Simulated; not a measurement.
Ionisation of neutral fermium, [Rn] 5f12 7s2, to [Rn] 5f12 7s1 as the strength of local exchange is varied. Calculated with a radial shooting solver on a logarithmic mesh with Libxc functionals: Dirac Kohn-Sham, Slater X-alpha exchange (alpha = 2/3 is LDA exchange), no correlation, spin-unpolarised, spherical densities, point nucleus; open shells fill j = l - 1/2 first.

| alpha | E(Fm) (hartree) | exchange (hartree) | IE (eV) | -e of the level emptied (eV) | <r> of it (bohr) |
|---|---|---|---|---|---|
| 0.554 | -34805.3368 | -442.1065 | 5.542 | 2.903 (7s1/2) | 4.026 |
| 0.619 | -34857.2503 | -494.7745 | 5.864 | 3.186 (7s1/2) | 3.954 |
| 0.667 | -34895.6401 | -533.7736 | 6.111 | 3.406 (7s1/2) | 3.901 |
| 0.763 | -34972.5559 | -612.0412 | 6.622 | 3.870 (7s1/2) | 3.798 |
| 0.955 | -35126.9308 | -769.6518 | 7.715 | 4.880 (7s1/2) | 3.608 |

NIST Atomic Spectra Database: 6.5 +/- 0.07 eV (semi-empirical). The Delta-SCF value meets it near alpha = 0.74. Spin polarisation and multiplet splitting are left out, so open shells lie too high by an amount that depends on their filling.

Beside tabulated values, note that spin-unpolarised runs miss the spin-polarisation part of the exchange energy of open shells.

Timing: 10 timed runs behind this took 0.2 to 0.45 s of wall time each (median 0.21 s), on one thread (processor not recorded).
